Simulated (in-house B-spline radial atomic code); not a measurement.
**Ionising the nobelium ion No⁸⁺ with different functionals**

Computed with a B-spline radial code for spherical atoms: scalar-relativistic (spin-free X2C) Hamiltonian, Fermi nucleus of rms radius 5.89892 fm, spin-polarised at highest spin, spherical fractional occupations for the functionals, the average over the highest-spin determinants for Hartree-Fock. The ionisation energy is the difference of two self-consistent energies, [Rn] 5f8 → [Rn] 5f7, without Breit or QED terms; ε is the level of the shell that loses the electron (its least bound occupied spin orbital). There is no spin-orbit coupling in this Hamiltonian.

Hybrids are left out here: with spherical fractional occupations of an open shell their exact exchange keeps a self-interaction that integer-occupation calculations don't have.

```
           method          rung  ΔSCF (eV)  -ε(5f) (eV)
     Hartree-Fock  Hartree-Fock     138.70       141.19
         LDA VWN5           LDA     142.89       132.00
         LDA PW92           LDA     142.88       131.99
LDA exchange-only           LDA     140.45       129.62
              PBE           GGA     142.40       131.55
           PBEsol           GGA     142.50       131.64
             BLYP           GGA     142.11       131.26
             RPBE           GGA     142.33       131.49
             PW91           GGA     142.51       131.66
             BP86           GGA     142.57       131.70
             AM05           GGA     142.63       131.76
             OLYP           GGA     143.08       132.21
             TPSS      meta-GGA     142.03       131.23
             SCAN      meta-GGA          ?            ?
           r2SCAN      meta-GGA     141.43       130.73
            M06-L      meta-GGA          ?            ?
          revTPSS      meta-GGA     142.12       131.31
```

What does SCAN give?

ΔSCF 141.80 eV, and -ε(5f) = 131.04 eV.

What does M06-L give?

ΔSCF 141.48 eV, and -ε(5f) = 130.75 eV.

How do they compare with the NIST value?

NIST lists 140 eV ± 2.2 (tabulated theory, ground level to ground level). Errors run from -1.30 to +3.08 eV; all lie within about twice that uncertainty, so the table can't rank the methods. Hartree-Fock also lacks correlation.

Timing: 17 timed runs behind this took 0.65 to 7.8 s of wall time each (median 0.84 s), on one thread (processor not recorded).
